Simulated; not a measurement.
The numbers below are computed, except where a source is named.
Neutral fermium: order these configurations by energy. Code: a radial shooting solver on a logarithmic mesh with Libxc functionals. Model: scalar-relativistic Kohn-Sham, PBEsol, spin-polarised, spherical densities, finite nucleus; Fermi nuclear charge, rms radius of each element as measured or else 0.836 A^(1/3) + 0.57 fm. Open shells are filled with parallel spins first. [Rn] 5f11 6d1 7s2; [Rn] 5f11 7s2 7p1; [Rn] 5f12 6d1 7s1; [Rn] 5f12 7s1 7p1; [Rn] 5f12 7s2; [Rn] 5f13 7s1.

Answer. From the lowest, in eV above it: [Rn] 5f12 7s2 0.000; [Rn] 5f13 7s1 1.072; [Rn] 5f12 7s1 7p1 2.852; [Rn] 5f12 6d1 7s1 2.891; [Rn] 5f11 6d1 7s2 5.382; [Rn] 5f11 7s2 7p1 6.462.

Run times: 6 timed runs behind this took 0.56 to 8 s of wall time each (median 0.59 s), on one thread (processor not recorded).
